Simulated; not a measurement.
Species: Ac2+. Configuration: [Rn] 7s1.

Calculated with a radial shooting solver on a logarithmic mesh with Libxc functionals: Dirac Kohn-Sham, PBE, spin-unpolarised, spherical densities, point nucleus; speed of light set to 13703.6 atomic units (100 times the physical value, a model run).

Energy parts (eV):
| part | energy |
|---|---|
| total | -645607.19 |
| kinetic | 645481.97 |
| electron-nucleus | -1530699.73 |
| Hartree | 250820.67 |
| exchange-correlation | -11210.08 |

Orbitals (lengths in bohr, moments of r in powers of bohr; <r^-3> diverges for s and p1/2):
| orbital | occ. | eigenvalue (eV) | <r> | <r^-3> |
|---|---|---|---|---|
| 1s1/2 | 2 | -93765.02 | 0.01699 | - |
| 2s1/2 | 2 | -16148.26 | 0.07123 | - |
| 2p1/2 | 2 | -15603.55 | 0.06009 | - |
| 2p3/2 | 4 | -15603.31 | 0.06009 | 25360 |
| 3s1/2 | 2 | -4024.747 | 0.1779 | - |
| 3p1/2 | 2 | -3760.555 | 0.1688 | - |
| 3p3/2 | 4 | -3760.501 | 0.1688 | 5692 |
| 3d3/2 | 4 | -3267.119 | 0.1465 | 1031 |
| 3d5/2 | 6 | -3267.104 | 0.1465 | 1031 |
| 4s1/2 | 2 | -999.4317 | 0.3822 | - |
| 4p1/2 | 2 | -879.2419 | 0.3824 | - |
| 4p3/2 | 4 | -879.2283 | 0.3824 | 1439 |
| 4d3/2 | 4 | -655.7624 | 0.3805 | 237.5 |
| 4d5/2 | 6 | -655.7590 | 0.3805 | 237.4 |
| 4f5/2 | 6 | -347.9741 | 0.3719 | 59.29 |
| 4f7/2 | 8 | -347.9732 | 0.3719 | 59.29 |
| 5s1/2 | 2 | -224.2097 | 0.8023 | - |
| 5p1/2 | 2 | -179.2391 | 0.8410 | - |
| 5p3/2 | 4 | -179.2361 | 0.8410 | 324.7 |
| 5d3/2 | 4 | -101.7268 | 0.9508 | 43.35 |
| 5d5/2 | 6 | -101.7262 | 0.9508 | 43.35 |
| 6s1/2 | 2 | -46.1437 | 1.784 | - |
| 6p1/2 | 2 | -33.6623 | 1.994 | - |
| 6p3/2 | 4 | -33.6618 | 1.994 | 53.88 |
| 7s1/2 | 1 | -13.3380 | 4.055 | - |

The highest occupied level is 7s1/2 at -13.338 eV. The density falls to 0.001 e/bohr^3 at r = 4.71 bohr.

Run time: the calculation behind this needed 0.25 s of wall time on one thread (processor not recorded).
